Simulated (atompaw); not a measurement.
# hafnium (Hf) PAW (atompaw): all-electron and pseudo phase curves

| Quantity | Value |
| --- | --- |
| Element | hafnium (Hf) |
| Generator | atompaw 4.2.0.5 |
| Type | PAW |
| Functional | PBE |
| Relativity | scalar-relativistic |
| Frozen core | [Kr] 4d10 |
| Valence charge | 26 |
| Reference configuration | 4f14 5s2 5p6 5d2.5 6s1.5 6p0 |
| Partial waves | 5s (bound): rc 1.65 bohr; 6s (bound): rc 2.95 bohr; 5p (bound): rc 2.00 bohr; 6p (bound, empty): rc 2.95 bohr; 5d (bound): rc 2.95 bohr; 5d channel at 0.65 Ry: rc 2.95 bohr; 4f (bound): rc 1.30 bohr; 4f channel at 3.35 Ry: rc 1.30 bohr |
| Local potential | bessel scheme, radius 2.85 bohr |
| Core correction | smooth core density matched at 1.70 bohr |
| Augmentation charge | sinc compensation charge, radius 2.30 bohr; PAW radius 2.95 bohr; waves and projectors: custom rrkj vanderbiltortho |

The phase is arctan(r·u′/u) with u = r·R(r), unwrapped; energies in Ry, scanned from -7 to 5 Ry. A pole is an energy at which the radial function vanishes at the test radius. The pseudo phase is shifted by a multiple of π to meet the all-electron one at the reference energy, and phase errors are pseudo minus all-electron; the curves can meet again beyond the range given. Levels narrower than the energy grid can be missing from the lists of poles. n/a: not evaluated, since a narrow level or a reset projector energy made the automatic matching unsafe.

| channel | radius (bohr) | reference energy (Ry) | poles, all-electron | poles, pseudo | unbroken range about the reference energy with phases within 0.05 rad | phase error 1 Ry above the reference energy (rad) |
| --- | --- | --- | --- | --- | --- | --- |
| s | 2.96 | -0.36 | -4.84, 1.50 | -4.84, 1.34 | below 2.2 | -0.013 |
| p | 2.96 | -0.10 | -2.51, 2.85 | -2.51, 2.74 | the whole range | -0.011 |
| d | 2.96 | -0.17 | 0.35 | 0.35 | the whole range | +0.000 |
| f | 2.96 | -1.18 | 3.23 | 3.23 | n/a | n/a |

Phases in the f channel:

```json
{"E (Ry)": "-7.00", "all-electron": "1.449", "pseudo": "1.449"}
{"E (Ry)": "-6.76", "all-electron": "1.447", "pseudo": "1.447"}
{"E (Ry)": "-6.52", "all-electron": "1.445", "pseudo": "1.445"}
{"E (Ry)": "-6.28", "all-electron": "1.443", "pseudo": "1.443"}
{"E (Ry)": "-6.04", "all-electron": "1.441", "pseudo": "1.441"}
{"E (Ry)": "-5.80", "all-electron": "1.438", "pseudo": "1.439"}
{"E (Ry)": "-5.56", "all-electron": "1.436", "pseudo": "1.436"}
{"E (Ry)": "-5.32", "all-electron": "1.433", "pseudo": "1.434"}
{"E (Ry)": "-5.08", "all-electron": "1.431", "pseudo": "1.431"}
{"E (Ry)": "-4.84", "all-electron": "1.427", "pseudo": "1.428"}
{"E (Ry)": "-4.60", "all-electron": "1.424", "pseudo": "1.425"}
{"E (Ry)": "-4.36", "all-electron": "1.421", "pseudo": "1.421"}
{"E (Ry)": "-4.12", "all-electron": "1.417", "pseudo": "1.418"}
{"E (Ry)": "-3.88", "all-electron": "1.413", "pseudo": "1.414"}
{"E (Ry)": "-3.64", "all-electron": "1.409", "pseudo": "1.410"}
{"E (Ry)": "-3.40", "all-electron": "1.405", "pseudo": "1.405"}
{"E (Ry)": "-3.16", "all-electron": "1.400", "pseudo": "1.400"}
{"E (Ry)": "-2.92", "all-electron": "1.394", "pseudo": "1.395"}
{"E (Ry)": "-2.68", "all-electron": "1.388", "pseudo": "1.389"}
{"E (Ry)": "-2.44", "all-electron": "1.381", "pseudo": "1.382"}
{"E (Ry)": "-2.20", "all-electron": "1.374", "pseudo": "1.375"}
{"E (Ry)": "-1.96", "all-electron": "1.365", "pseudo": "1.366"}
{"E (Ry)": "-1.72", "all-electron": "1.355", "pseudo": "1.356"}
{"E (Ry)": "-1.48", "all-electron": "1.341", "pseudo": "1.343"}
{"E (Ry)": "-1.24", "all-electron": "1.296", "pseudo": "1.298"}
{"E (Ry)": "-1.00", "all-electron": "-1.808", "pseudo": "-1.805"}
{"E (Ry)": "-0.76", "all-electron": "-1.831", "pseudo": "-1.828"}
{"E (Ry)": "-0.52", "all-electron": "-1.854", "pseudo": "-1.849"}
{"E (Ry)": "-0.28", "all-electron": "-1.880", "pseudo": "-1.874"}
{"E (Ry)": "-0.04", "all-electron": "-1.913", "pseudo": "-1.905"}
{"E (Ry)": "0.20", "all-electron": "-1.956", "pseudo": "-1.946"}
{"E (Ry)": "0.44", "all-electron": "-2.018", "pseudo": "-2.003"}
{"E (Ry)": "0.68", "all-electron": "-2.110", "pseudo": "-2.087"}
{"E (Ry)": "0.92", "all-electron": "-2.262", "pseudo": "-2.224"}
{"E (Ry)": "1.16", "all-electron": "-2.545", "pseudo": "-2.476"}
{"E (Ry)": "1.40", "all-electron": "-3.083", "pseudo": "-2.966"}
{"E (Ry)": "1.64", "all-electron": "-3.746", "pseudo": "-3.650"}
{"E (Ry)": "1.88", "all-electron": "-4.163", "pseudo": "-4.119"}
{"E (Ry)": "2.12", "all-electron": "-4.380", "pseudo": "-4.360"}
{"E (Ry)": "2.36", "all-electron": "-4.504", "pseudo": "-4.495"}
{"E (Ry)": "2.60", "all-electron": "-4.585", "pseudo": "-4.581"}
{"E (Ry)": "2.84", "all-electron": "-4.643", "pseudo": "-4.641"}
{"E (Ry)": "3.08", "all-electron": "-4.688", "pseudo": "-4.688"}
{"E (Ry)": "3.32", "all-electron": "-4.727", "pseudo": "-4.727"}
{"E (Ry)": "3.56", "all-electron": "-4.762", "pseudo": "-4.762"}
{"E (Ry)": "3.80", "all-electron": "-4.796", "pseudo": "-4.795"}
{"E (Ry)": "4.04", "all-electron": "-4.833", "pseudo": "-4.829"}
{"E (Ry)": "4.28", "all-electron": "-4.875", "pseudo": "-4.867"}
{"E (Ry)": "4.52", "all-electron": "-4.928", "pseudo": "-4.911"}
{"E (Ry)": "4.76", "all-electron": "-5.001", "pseudo": "-4.967"}
{"E (Ry)": "5.00", "all-electron": "-5.118", "pseudo": "-5.045"}
```

Time and hardware: the atompaw run behind this took 10 s of wall time on one thread (processor not recorded).
